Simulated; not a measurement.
Start from `CC([SiH3])CCl` and change one atom or group to get `CC[SiH3]`.

PBE0-D4/def2-TZVP geometries, multiplicity 1. Each molecule was computed in one conformer, which needn't be the lowest.

```json
{"property": "HOMO–LUMO gap (PBE/def2-TZVPP) / eV", "`CC([SiH3])CCl`": "6.25"}
{"property": "HOMO energy (PBE0/def2-TZVPP) / eV", "`CC([SiH3])CCl`": "-8.26"}
{"property": "LUMO energy (ωB97M-V/def2-TZVPP) / eV", "`CC([SiH3])CCl`": "1.98"}
{"property": "LUMO energy (PBE/def2-TZVPP) / eV", "`CC([SiH3])CCl`": "-0.64"}
{"property": "HOMO energy (ωB97M-V/def2-TZVPP) / eV", "`CC([SiH3])CCl`": "-10.51"}
{"property": "HOMO–LUMO gap (PBE0/def2-TZVPP) / eV", "`CC([SiH3])CCl`": "8.57"}
```

What does the change do to each property? (Best estimate.)

Computed: 
```
                             property  `CC[SiH3]`  shift
  HOMO–LUMO gap (PBE/def2-TZVPP) / eV        7.15   0.90
   HOMO energy (PBE0/def2-TZVPP) / eV       -8.52  -0.26
LUMO energy (ωB97M-V/def2-TZVPP) / eV        2.19   0.21
    LUMO energy (PBE/def2-TZVPP) / eV       -0.09   0.55
HOMO energy (ωB97M-V/def2-TZVPP) / eV      -10.77  -0.26
 HOMO–LUMO gap (PBE0/def2-TZVPP) / eV        9.22   0.65
```

With PBE0 the HOMO falls by 0.26 eV and the LUMO rises by 0.39 eV, so the gap widens by about 0.65 eV. PBE moves the HOMO by -0.34 eV and ωB97M-V by -0.26 eV.

Positive LUMOs are unbound, so they and the gaps depend on the basis.

Wall times of runs on species here (11 to 14 atoms): PBE0-D4/def2-TZVPP single point (2 runs), 2.4 to 3.8 s each on 2 to 4 threads; B97M-V/def2-TZVPP single point, 8 s on 2 threads; PBE0-D4/def2-TZVP relaxation (2 runs), 15 to 22 s each on 2 to 4 threads; PBE0-D4/def2-TZVP vibrational analysis, 1.7 min on 2 threads. The processor was Arm Neoverse V2 (where recorded). Some hosts were shared with other jobs. The program was a development build.
